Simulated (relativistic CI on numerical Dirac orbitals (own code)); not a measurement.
## Line list: Forbidden lines, Cn LXXVIII

Method of calculation: Dirac-Coulomb-Breit CI, orbitals from a KLI potential per configuration, a model potential for QED, unscaled Slater integrals (own radial code, finite nucleus).

Configurations in the expansion (outside the closed core [Ar] 3d10): 4s²4p⁵, 4s²4p⁴4d, 4s4p⁶, 4s²4p⁴4f, 4s4p⁵4d, 4s4p⁵4f, 4s²4p³4d4f, 4s4p⁴4d², 4p⁶4d, 4p⁶4f, 4s²4p⁴5s, 4s4p⁴4f², 4s²4p³4f5s, 4s²4p⁴5p, 4p⁵4d4f, 4s4p⁴4d5s, 4p⁶5s, 4s²4p⁴5d, 4s4p⁵5s, 4s²4p⁴5f, 4s²4p⁴5g, 4s4p⁵5p, 4s²4p⁴6s, 4p⁵4f5s, 4s4p⁵5d, 4s²4p⁴6p, 4s4p⁴5s², 4s²4p³4d², 4s²4p²4d³, 4s²4p²4d²4f, 4s4p³4d³, 4s4p³4d²4f, 4s²4p²4d²5s, 4p⁵4d², 4p⁴4d³, 4p⁴4d²4f, 4p⁴4d²5s, 4s²4p³5s², 4s²4p²4d5s², 4s²4p²4f5s², 4s4p³4d5s², 4s4p³4f5s², 4p⁵4d5s, 4p⁴4d4f5s, 4p⁴4d5s². Double excitations out of closed p, d and f shells are left out; levels of such configurations are missing from the list, as are those of other unlisted configurations, and high levels can miss mixing partners. These lack a partner that the ground configuration has and come out too high: 4s²4p⁴5p, 4s²4p⁴5d, 4s4p⁵5s, 4s²4p⁴5f, 4s²4p⁴5g.

| λ vac (Å) | Lower | Upper | Type | A (s⁻¹) | gf | Branching (%) |
| --- | --- | --- | --- | --- | --- | --- |
| 13.027 | 4s²4p⁴4d ⁴F9/2 [8] | 4s²4p⁴4d ²F7/2 [160] | M1 | 2.18e+09 | 4.43e-04 | 3.1 |
| 13.172 | 4s²4p⁴4d ²F7/2 [7] | 4s²4p⁴4d ²F5/2 [156] | M1 | 4.03e+09 | 6.28e-04 | 8.2 |
| 13.196 | 4s²4p⁴4d ⁴F9/2 [8] | 4s²4p⁴4d ²G9/2 [155] | M1 | 2.56e+09 | 6.70e-04 | 2.8 |
| 13.222 | 4s²4p⁴4d ²F7/2 [7] | 4s²4p⁴4d ²P3/2 [154] | E2 | 1.69e+09 | 1.77e-04 | 2.1 |
| 13.239 | 4s²4p⁵ ²P°3/2 [1] | 4s²4p⁵ ²P°1/2 [46] | E2 | 3.19e+09 | 1.68e-04 | 4.3 |
| 13.239 | 4s²4p⁵ ²P°3/2 [1] | 4s²4p⁵ ²P°1/2 [46] | M1 | 6.33e+09 | 3.33e-04 | 8.6 |
| 13.249 | 4s²4p⁴4d ⁴D5/2 [3] | 4s²4p⁴4d ²G7/2 [97] | E2 | 6.94e+08 | 1.46e-04 | 2.5 |
| 13.272 | 4s²4p⁴4d ²F7/2 [5] | 4s²4p⁴4d ²G7/2 [97] | E2 | 1.29e+09 | 2.73e-04 | 4.7 |
| 13.272 | 4s²4p⁴4d ²F7/2 [5] | 4s²4p⁴4d ²G7/2 [97] | M1 | 2.68e+09 | 5.67e-04 | 9.8 |
| 13.329 | 4s²4p³4d² ²H°11/2 [24] | 4s²4p³4d² ²I°13/2 [259] | E2 | 1.19e+09 | 4.44e-04 | 8.2 |
| 13.329 | 4s²4p⁴4d ²F7/2 [7] | 4s²4p⁴4d ⁴D7/2 [153] | M1 | 1.93e+09 | 4.11e-04 | 3.9 |
| 13.342 | 4s²4p⁴4d ⁴D5/2 [3] | 4s²4p⁴4d ⁴F3/2 [95] | M1 | 4.37e+09 | 4.67e-04 | 3.6 |
| 13.351 | 4s²4p⁴4d ⁴F9/2 [8] | 4s²4p⁴4d ⁴D7/2 [153] | E2 | 1.07e+09 | 2.29e-04 | 2.2 |
| 13.351 | 4s²4p⁴4d ⁴F9/2 [8] | 4s²4p⁴4d ⁴D7/2 [153] | M1 | 2.52e+09 | 5.38e-04 | 5.1 |
| 13.372 | 4s²4p⁴4d ²P1/2 [9] | 4s²4p⁴4d ²P3/2 [154] | M1 | 2.78e+09 | 2.98e-04 | 3.5 |
| 13.462 | 4s²4p⁴4d ²D5/2 [10] | 4s²4p⁴4d ²D5/2 [159] | M1 | 1.58e+09 | 2.57e-04 | 2.5 |
| 13.536 | 4s²4p⁴4d ²D5/2 [10] | 4s²4p⁴4d ²F5/2 [156] | M1 | 2.31e+09 | 3.80e-04 | 4.7 |
| 13.615 | 4s²4p⁴4d ²P3/2 [11] | 4s²4p⁴4d ²D5/2 [159] | M1 | 1.85e+09 | 3.08e-04 | 3.0 |
| 13.703 | 4s²4p³4d² ⁴G°11/2 [47] | 4s²4p³4d² ⁶F°11/2 [341] | M1 | 3.13e+09 | 1.06e-03 | 2.4 |
| 13.957 | 4s²4p⁴4d ²D5/2 [12] | 4s²4p⁴4d ⁴D7/2 [153] | M1 | 1.76e+09 | 4.10e-04 | 3.6 |

Terms are leading LS components. Brackets give the number of a level in order of energy, since labels repeat. The list gives strong lines, with weight on those to low levels, among the lowest 400 of 9425 levels, so that lines to higher ones, which can be the strongest, are missing. Levels whose partners in the same complex of configurations lie outside the list can be far off, and so can their lines. Rates are taken at the computed energies, electric ones in the length gauge.

At this charge energies of transitions that change n are usually good to better than 1 %, and those within a shell (Δn = 0) to a few per cent.

LS names give the leading component of a level, which can be under half, so a name can repeat, a term be missing and a line seem to break the LS rules.

Cost: the calculation behind this took 24 s on one thread of Intel Xeon Platinum 8259CL (Skylake/Cascade Lake). The host was shared with other jobs, which can slow a run.
